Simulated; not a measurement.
C₂₃⁻, 23 atoms. Hardware: 2 threads of AMD EPYC 7R13 on a shared host and a share (18 GiB) of an NVIDIA H100 80GB HBM3.

Correlated methods freeze 23 core orbitals. Single mean-field runs in def2-TZVP are fitted with def2-universal-jkfit.

(1) How many basis functions does each of these runs have, and roughly what does it cost? r2SCAN-D4/def2-TZVP, charge -1 doublet, energy, from earlier orbitals; PBE0-D4/def2-TZVP, charge -1 doublet, energy, from earlier orbitals; MP2/def2-SVP, charge -1 doublet, energy, from earlier orbitals; PBE-D4/def2-SVP, charge -1 doublet, energy, from earlier orbitals; B3LYP-D4/def2-TZVP, charge -1 doublet, energy, from earlier orbitals; RPA@PBE/def2-SVP, charge -1 doublet, energy, from earlier orbitals; PBE0-D4/def2-SVP, charge -1 doublet, energy, from earlier orbitals; r2SCAN-D4/def2-SVP, charge -1 doublet, relaxation, 10 steps; PBE-D4/def2-TZVP, charge -1 doublet, energy and forces, from earlier orbitals; PBE-D4/def2-SVP, charge -1 doublet, energy with a search over starts.

## Answers

(1) Other jobs shared the machine, so times can vary by a factor of up to 3.

```json
{"run": "PBE-D4/def2-SVP, charge -1 doublet, energy, from earlier orbitals", "functions": "322", "fitting or Cholesky vectors": "3634", "wall time": "4.6 s", "peak host memory (GiB)": "1"}
{"run": "MP2/def2-SVP, charge -1 doublet, energy, from earlier orbitals", "functions": "322", "fitting or Cholesky vectors": "3361", "wall time": "4.8 s", "peak host memory (GiB)": "0.9"}
{"run": "RPA@PBE/def2-SVP, charge -1 doublet, energy, from earlier orbitals", "functions": "322", "fitting or Cholesky vectors": "3361", "wall time": "6 s", "peak host memory (GiB)": "1.7"}
{"run": "PBE0-D4/def2-SVP, charge -1 doublet, energy, from earlier orbitals", "functions": "322", "fitting or Cholesky vectors": "3361", "wall time": "6 s", "peak host memory (GiB)": "0.98"}
{"run": "PBE-D4/def2-TZVP, charge -1 doublet, energy and forces, from earlier orbitals", "functions": "713", "fitting or Cholesky vectors": "1725", "wall time": "9 s", "peak host memory (GiB)": "1.3"}
{"run": "PBE0-D4/def2-TZVP, charge -1 doublet, energy, from earlier orbitals", "functions": "713", "fitting or Cholesky vectors": "1725", "wall time": "10 s", "peak host memory (GiB)": "1.3"}
{"run": "B3LYP-D4/def2-TZVP, charge -1 doublet, energy, from earlier orbitals", "functions": "713", "fitting or Cholesky vectors": "1725", "wall time": "13 s", "peak host memory (GiB)": "1.1"}
{"run": "r2SCAN-D4/def2-TZVP, charge -1 doublet, energy, from earlier orbitals", "functions": "713", "fitting or Cholesky vectors": "1725", "wall time": "14 s", "peak host memory (GiB)": "1.4"}
{"run": "PBE-D4/def2-SVP, charge -1 doublet, energy with a search over starts", "functions": "322", "fitting or Cholesky vectors": "3634", "wall time": "17 s", "peak host memory (GiB)": "1.1"}
{"run": "r2SCAN-D4/def2-SVP, charge -1 doublet, relaxation, 10 steps", "functions": "322", "fitting or Cholesky vectors": "3634", "wall time": "51 s", "peak host memory (GiB)": "1"}
```
